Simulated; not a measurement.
The protactinium ion Pa12+, configuration [Xe] 4f14 5d10 6s1. Calculated with a radial shooting solver on a logarithmic mesh with Libxc functionals: scalar-relativistic Kohn-Sham, SCAN, spin-polarised, spherical densities, finite nucleus; open shells are filled with parallel spins first (spin-orbit coupling, left out, can overturn this in heavy ions); meta-GGA in the generalised Kohn-Sham scheme; Fermi nuclear charge, rms radius 5.6995 fm.

Unscreened Slater integrals over Kohn-Sham orbitals (eV). They are taken over the spin-up orbitals.

integral    value
F0(6s,6s)  18.240
F0(6s,5d)  21.029
G2(6s,5d)  3.7829
F0(6s,5p)  21.650
G1(6s,5p)  2.1298
F0(6s,5s)  22.074
G0(6s,5s)  1.3259
F0(5d,5d)  27.952
F2(5d,5d)  14.923
F4(5d,5d)  10.212
F0(5d,5p)  29.788
F2(5d,5p)  15.697
G1(5d,5p)  19.595
G3(5d,5p)  12.406
F0(5d,5s)  31.006
G2(5d,5s)  13.845
F0(5p,5p)  32.168
F2(5p,5p)  17.429
F0(5p,5s)  33.829
G1(5p,5s)  22.552
F0(5s,5s)  35.902

Cost: the run behind this took 0.24 s (wall time) on one thread (processor not recorded).
